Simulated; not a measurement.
A set of 12 reactions (ligand exchange), with CCSD(T)/CBS values in kJ/mol:

| reaction | ΔE |
| --- | --- |
| `F[SiH2]C1CO1` + PH₃ → `F[SiH2]P` + `C1CO1` | -21.7 |
| `C=NB(F)[SiH3]` + CH₃SH → `CSB(F)[SiH3]` + `C=N` | 5.7 |
| `[CH3][AlH][O][SiH3]` + HBr → `[SiH3][O][AlH][Br]` + CH₄ | -173.4 |
| `[CH3][In]([Cl])[Cl]` + H₂S → `[SH][In]([Cl])[Cl]` + CH₄ | -95.0 |
| `[SiH3][O][Al]([O][SiH3])[O][SiH3]` + `OB(S)Cl` → `[SiH3]OB(S)Cl` + `[OH][Al]([O][SiH3])[O][SiH3]` | 23.6 |
| `F[SiH2]C1CO1` + `N[SiH2]S` → `N[SiH2]S[SiH2]F` + `C1CO1` | -80.9 |
| `[OH][GeH]([SiH3])[SH]` + `[AsH3]` → `[SiH3][AsH2]` + `[OH][GeH2][SH]` | -11.2 |
| `[CH3][GeH2][I]` + H₂S → `[CH3][GeH2][SH]` + HI | 44.8 |
| `[Cl][GeH2][GeH2][Cl]` + HBr → `[Cl][GeH2][Br]` + `[Cl][GeH3]` | -50.7 |
| `[SiH3]BOC[SiH3]` + `O[Si](Cl)(Cl)Cl` → `[SiH3]O[Si](Cl)(Cl)Cl` + `BOC[SiH3]` | -131.0 |
| `CB[Te][AlH2]` + `CBN` → `CB[NH][AlH2]` + `CB[TeH]` | 31.7 |
| `C[SiH](O)[GaH2]` + `C[SeH]` → `C[Se][GaH2]` + `C[SiH2]O` | -117.5 |

Computed with an electronic-structure code on PBE0-D4/def2-TZVP structures; ΔE is electronic, products minus reactants. CCSD(T)/CBS adds triple-zeta CCSD(T) − MP2 to the extrapolated MP2 energy (def2 sets, frozen cores). This one scheme is used for every species. Functionals use def2-TZVPP. def2 core potentials past Kr. For As, Br, Ga, Ge, I, In, Se, Te outer-core shells are correlated without core-valence functions, which leaves a few kJ/mol of doubt a bond. Scalar relativity is left out up to krypton. Each species was taken in one conformer, which may not be the lowest. Close contacts that the SMILES don't draw, and that count in the energies: H···Al 1.95 Å in `CB[NH][AlH2]`.

Task: Give the mean, mean absolute and largest difference (level minus CCSD(T)/CBS, kJ/mol) for: PBE-D4, r2SCAN-D4, PBE0-D4, ωB97X-V, B2PLYP, PBE, PBE0, SCS-MP2/def2-TZVPP, CCSD/def2-TZVPP, CCSD(T)/def2-TZVPP, HF/def2-QZVPP, SCS-MP2/def2-QZVPP, HF/CBS(def2), CCSD/CBS(def2). (Best estimate.)

Result: Computed: 
```
             level  mean  mean absolute  largest
            PBE-D4   4.1            6.8     28.1
         r2SCAN-D4  -0.4            3.7      9.3
           PBE0-D4   2.2            5.1     17.6
           ωB97X-V   0.9            2.5      7.2
            B2PLYP   0.4            2.6     10.7
               PBE   4.4            6.7     29.7
              PBE0   2.4            5.3     19.2
SCS-MP2/def2-TZVPP  -1.3            3.3    -12.5
   CCSD/def2-TZVPP   0.8            2.8     -5.0
CCSD(T)/def2-TZVPP   0.6            2.2     -5.8
     HF/def2-QZVPP  -3.7           11.1    -34.7
SCS-MP2/def2-QZVPP  -1.8            3.4    -14.0
      HF/CBS(def2)  -3.7           11.2    -35.1
    CCSD/CBS(def2)   0.2            1.5     -4.6
```

The largest T1 diagnostic in the set is 0.015, for `C=NB(F)[SiH3]` (customary mark 0.02).

CCSD(T)/CBS is a level of theory with its own doubt, and the functionals carry their triple-zeta basis error, so these figures describe this set and don't rank the functionals.

Wall-clock times of runs on species here (2 to 16 atoms): PBE-D4/def2-TZVPP single point (43 runs), 0.2 to 4.9 s each on 2 to 8 threads, plus one NVIDIA H100 GPU for 2 of the runs; r2SCAN-D4/def2-TZVPP single point (43 runs), 0.45 to 9.5 s each on 2 to 8 threads, plus one NVIDIA H100 GPU for 2 of the runs; wB97X-V/def2-TZVPP single point (43 runs), 0.45 to 18 s each on 2 to 8 threads, plus one NVIDIA H100 GPU for 2 of the runs; MP2/def2-QZVPP single point (33 runs), 3.2 to 50 s each on 2 to 8 threads, plus one NVIDIA H100 GPU for 2 of the runs; PBE0-D4/def2-TZVP relaxation (43 runs), 0.6 s to 2.2 min each on 2 to 8 threads, plus one NVIDIA H100 GPU for 2 of the runs; PBE0-D4/def2-TZVP vibrational analysis (36 runs), 1.7 s to 4.6 min each on 2 to 8 threads, plus one NVIDIA H100 GPU for one of the runs. They ran on various AMD EPYC, Arm Neoverse and Intel Xeon processors (where recorded). Some hosts and some GPUs were shared with other jobs. The program was a development build.
